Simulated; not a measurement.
Charge is removed step by step from the 6d level of neutral copernicium, starting from [Rn] 5f14 6d10 7s2. Method: scalar-relativistic Kohn-Sham, PBE, spin-unpolarised, spherical densities, point nucleus; computed with a radial shooting solver on a logarithmic mesh with Libxc functionals.

removed (e)  E - E(0) (eV)  eigenvalue (eV)  E minus straight line (eV)
0                    0.000           -8.016                       0.000
0.1                  0.851           -8.996                      -0.461
0.2                  1.800           -9.992                      -0.822
0.3                  2.849          -11.001                      -1.084
0.4                  4.000          -12.024                      -1.244
0.5                  5.254          -13.060                      -1.301
0.6                  6.612          -14.108                      -1.254
0.7                  8.076          -15.169                      -1.102
0.8                  9.646          -16.242                      -0.843
0.9                 11.324          -17.327                      -0.476
1                   13.111          -18.423                       0.000

Removing the whole electron costs 13.111 eV by Delta-SCF, against 8.016 eV from minus the eigenvalue at the starting occupation. Slater's transition state (half an electron removed) gives 13.060 eV. Integrating minus the eigenvalue over the occupation (Janak's theorem) gives 13.113 eV. In this scalar-relativistic scheme the density is built from large components alone, so the theorem holds only approximately. The mean slope of the eigenvalue, de/dn, is 10.4 eV per electron.

Time and hardware: 11 timed runs behind this took 0.2 to 0.23 s of wall time each (median 0.2 s), on one thread (processor not recorded).
